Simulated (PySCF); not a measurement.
The aim was a calculation of hydrogen sulfide (H$_{2}$S), singlet, geometry from GFN2-xTB with CASSCF(2,3)/6-31G* (PySCF).

Input for PySCF:
```python
from pyscf import gto, scf, mcscf
import numpy

mol = gto.M(
    atom='''
S    -0.00035523   -0.00209154    0.10204772
H    -0.03705710    0.97315096   -0.79691824
H     0.04274080   -0.93968637   -0.83584535
''',
    basis='6-31g*',
    verbose=3,
)

mf = scf.RHF(mol)
mf.kernel()
mc = mcscf.CASSCF(mf, 23, 2)
mc.fix_spin_(ss=0.0)
mc.kernel()
occ = numpy.linalg.eigvalsh(mc.fcisolver.make_rdm1(mc.ci, mc.ncas, mc.nelecas))[::-1]
ss = mc.fcisolver.spin_square(mc.ci, mc.ncas, mc.nelecas)[0]
print('natural occupations', occ.round(4), ' <S^2>', round(ss, 4))
```

The log (banner, timings and long lists left out):

```
converged SCF energy = -398.665628309577
Traceback (most recent call last):
  File "input.py", line 18, in <module>
  File "site-packages/pyscf/mcscf/mc1step.py", line 870, in kernel
  File "site-packages/pyscf/mcscf/casci.py", line 878, in check_sanity
AssertionError
```

**Question.** Find the mistake and give the fix.

**Answer.** The active space reaches past the basis. The run stops with an error: `AssertionError`. Mend: 3 orbitals.
```diff
 mf.kernel()
-mc = mcscf.CASSCF(mf, 23, 2)
+mc = mcscf.CASSCF(mf, 3, 2)
 mc.fix_spin_(ss=0.0)
```
The mended run converges to -398.67391 Eh.
